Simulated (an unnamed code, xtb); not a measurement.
**Relative energy of two structures of CH3AlBrF**

We compare X, `F[CH2][AlH][Br]`, a singlet, with Y, a singlet given by its coordinates. Both are isolated molecules in the gas phase, relaxed with PBE0-D3(BJ)/def2-SVP; the shapes shown needn't be the lowest conformers.

X (Å):

```xyz
7

C     1.0972    0.5451    1.6847
Al   -0.5022    1.6984    1.5470
Br   -2.0826    1.4010    3.1382
F     1.9804    0.8284    0.6545
H     0.8282   -0.5280    1.6455
H     1.6151    0.6838    2.6532
H    -0.7363    2.7835    0.4256
```

Y (Å):

```yaml
atoms:
  - { symbol: C, position_ang: [-0.7205, -0.0155, 0.7425] }
  - { symbol: Al, position_ang: [-0.1139, -1.4487, -0.4364] }
  - { symbol: Br, position_ang: [0.6306, 1.0977, -0.2456] }
  - { symbol: F, position_ang: [-1.0068, -1.7174, -1.8200] }
  - { symbol: H, position_ang: [1.0906, -2.4051, -0.1075] }
  - { symbol: H, position_ang: [-1.6874, 0.4757, 0.5771] }
  - { symbol: H, position_ang: [-0.4267, 0.0320, 1.7982] }
```

Close contacts (Å): C1–Al2 1.95, C1–Br3 2.01, Al2–Br3 2.66, Al2–F4 1.67, C1–H6 1.10, C1–H7 1.10, Al2–H5 1.57.

Which of the two would you expect CCSD(T)/def2-TZVP electronic energies to favour?

Structure Y; the calculation gives E(Y) − E(X) = −0.992 eV.

Level by level:

```
               level              geometry  E(Y) − E(X) (eV)  departure from the last row (eV)  job, with rough time for the two
PBE0-D3(BJ)/def2-SVP  PBE0-D3(BJ)/def2-SVP              −0.750                            +0.242                optimisation, 39 s
        HF/def2-TZVP  PBE0-D3(BJ)/def2-SVP              −0.722                            +0.270           part of the CCSD(T) run
       MP2/def2-TZVP  PBE0-D3(BJ)/def2-SVP              −1.071                            −0.079           part of the CCSD(T) run
   CCSD(T)/def2-TZVP  PBE0-D3(BJ)/def2-SVP              −0.992                                               single point, 1.7 min
```

The levels shown agree on the order. The largest departure from CCSD(T)/def2-TZVP is that of HF/def2-TZVP, 0.270 eV. Levels run at GFN2-xTB geometries aren't shown.

With harmonic frequencies from PBE0-D3(BJ)/def2-SVP (ideal gas, rigid rotor, one conformer each, 298.15 K, 1 atm): on the last row, ΔE + ΔZPE = −1.001, ΔH = −1.008, ΔG = −0.977 eV.

The correlated steps freeze 16 core orbitals; the filled d shell of Br is correlated, in a basis made for valence electrons. Mirror images aren't counted in ΔG. Run with the unnamed code; the last row on 2 threads of Intel(R) Xeon(R) Platinum 8259CL CPU @ 2.50GHz (Skylake/Cascade Lake) on a shared host.

Time and hardware: 10 timed runs behind this (inputs of 7 atoms), on 2 threads of Intel Xeon Platinum 8259CL (Skylake/Cascade Lake). The machines were shared, so the times are rough. The unnamed code was a development build.
